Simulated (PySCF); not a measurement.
A structure optimised at PBE0-D3(BJ)/def2-SVP (Å):
```
atom  x, y, z in Å
C1    -3.6154   -1.0309    0.4787
C2    -2.9901   -0.2698   -0.4307
C3    -1.5663    0.0214   -0.4353
C4    -0.9203    0.7439   -1.3705
C5     0.5498    0.7897   -1.1126
F6     1.0782    2.0590   -1.2710
C7     0.6887    0.3028    0.3350
C8     1.9814   -0.4339    0.6514
C9     3.2330    0.4039    0.4412
C10   -0.5985   -0.4943    0.5990
H11   -3.0792   -1.5064    1.3048
H12   -4.6923   -1.2058    0.4247
H13   -3.5719    0.1795   -1.2432
H14   -1.3800    1.1971   -2.2521
H15    1.1000    0.1384   -1.8217
H16    0.6433    1.2289    0.9353
H17    2.0294   -1.3478    0.0312
H18    1.9416   -0.7852    1.6970
H19    3.2319    1.2885    1.0973
H20    3.3063    0.7732   -0.5929
H21    4.1431   -0.1750    0.6588
H22   -0.4316   -1.5774    0.4534
H23   -0.9705   -0.3715    1.6290
```

Charge 0, singlet.

Task: Read off the bonds between heavy atoms and their formal orders.

Result: C1–C2 1.34 Å (double); C2–C3 1.45 Å (single); C3–C4 1.35 Å (double); C4–C5 1.49 Å (single); C5–F6 1.38 Å (single); C5–C7 1.53 Å (single); C7–C8 1.52 Å (single); C8–C9 1.52 Å (single); C7–C10 1.54 Å (single); C3–C10 1.51 Å (single). Bonds to hydrogen (Å): C1–H11 1.09; C1–H12 1.09; C2–H13 1.10; C4–H14 1.09; C5–H15 1.11; C7–H16 1.10; C8–H17 1.11; C8–H18 1.10; C9–H19 1.10; C9–H20 1.10; C9–H21 1.10; C10–H22 1.11; C10–H23 1.10.

Task: Which species is it?

Result: `C=CC1=C[C@@H](F)[C@H](CC)C1`, C9H13F. Among its features: C=C double bond and C–F bond.

Task: Name the point group.

Result: C1 (no symmetry element, even within 0.4 Å).

Task: Which rings does it hold (smallest set)?

Result: C3–C4–C5–C7–C10 (5 members, 0.10 Å rms from planarity).

Task: Classify the heavy atoms.

Result: C1: terminal =CH2 carbon; C2: alkene CH carbon; C3: fully substituted alkene carbon; C4: alkene CH carbon; C5: sp3 C–F carbon; F6: alkyl fluorine; C7: sp3 CH carbon; C8: chain CH2 carbon; C9: methyl carbon; C10: allylic carbon.

Task: What is the arrangement about C8?

Result: It has 4 neighbours (C7, C9, H17, H18) and is distorted tetrahedral (angles from 105.7° to 113.8°).

Task: What is the arrangement about C4?

Result: It has 3 neighbours (C3, C5, H14) and is planar (angles 125.5°, 122.7° and 111.6°, sum 359.9°, 0.02 Å off the plane of its three neighbours).

All values are computed, not measured.

Time and hardware: the PBE0-D3(BJ)/def2-SVP geometry optimisation behind this (23 atoms in its input) took 4.2 min of wall time on one thread of Intel Xeon Platinum 8259CL, with a peak memory of 0.91 GiB. The host was shared, so the time is rough.
